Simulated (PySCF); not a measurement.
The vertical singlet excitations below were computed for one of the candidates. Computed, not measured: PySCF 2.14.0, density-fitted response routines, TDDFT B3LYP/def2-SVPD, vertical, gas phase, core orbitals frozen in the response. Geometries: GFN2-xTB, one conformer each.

| state | E (eV) | λ (nm) | f |
| --- | --- | --- | --- |
| S1 | 7.25 | 171.0 | 0.0001 |
| S2 | 7.26 | 170.8 | 0.0029 |
| S3 | 7.27 | 170.5 | 0.0004 |
| S4 | 7.45 | 166.5 | 0.017 |
| S5 | 7.48 | 165.7 | 0.0027 |
| S6 | 7.73 | 160.5 | 0.0046 |
| S7 | 7.79 | 159.2 | 0.015 |
| S8 | 7.99 | 155.2 | 0.0084 |

Orbital energies (eV): HOMO-3 -9.11, HOMO-2 -9.03, HOMO-1 -8.16, HOMO -8.13, LUMO -0.12, LUMO+1 0.02, LUMO+2 0.48.

Question: Which structure fits? All have the formula C3H7ClO3Si.
A. `CO[Si](Cl)(C=O)OC`
B. `O=C(O)[SiH2]OCCCl`
C. `COC(=O)OC[SiH2]Cl`
D. `O[Si@H]1OC[C@H](Cl)CO1`

Answer: C. Its S1, at 7.25 eV, is the highest among the candidates; the nearest of the others has S1 at 6.93 eV. Löwdin shares by element: HOMO chlorine 66%, hydrogen 15% or more, silicon 14%; LUMO carbon 41%, silicon 13% (atoms not listed hold the other 46%). At the same level the other candidates give, for their lowest levels:
- `CO[Si](Cl)(C=O)OC`: 3.19 eV (f 0.002); 5.62 eV (f 0.011); 5.98 eV (f 0.019); 6.16 eV (f 0.023); 6.23 eV (f 0.002); T1 2.51 eV; HOMO -6.95, LUMO -2.04 eV
- `O=C(O)[SiH2]OCCCl`: 4.96 eV (f 0.004); 6.22 eV (f 0.025); 6.58 eV (f 0.025); 6.68 eV (f 0.008); 6.90 eV (f 0.043); T1 4.33 eV; HOMO -7.53, LUMO -0.99 eV
- `O[Si@H]1OC[C@H](Cl)CO1`: 6.93 eV (f 0.002); 7.29 eV (f 0.009); 7.39 eV (f 0.003); 7.48 eV (f 0.005); 7.63 eV (f 0.015); T1 6.49 eV; HOMO -8.13, LUMO -0.20 eV

Shape of the structure used: `[CH3:1][O:2][C:3](=[O:4])[O:5][CH2:6][SiH2:7][Cl:8]`: C1–O2–C3–O4 -1°, O2–C3–O5–C6 180°, C3–O5–C6–Si7 -1°, O5–C6–Si7–Cl8 -179°.
Triplets come from the Tamm–Dancoff approximation.

Cost: 4 timed runs behind this (TDDFT B3LYP/def2-SVPD; inputs of 15 atoms) took 89 to 95 s of wall time each, on one thread of Arm Neoverse N1. The hosts were shared with other jobs.
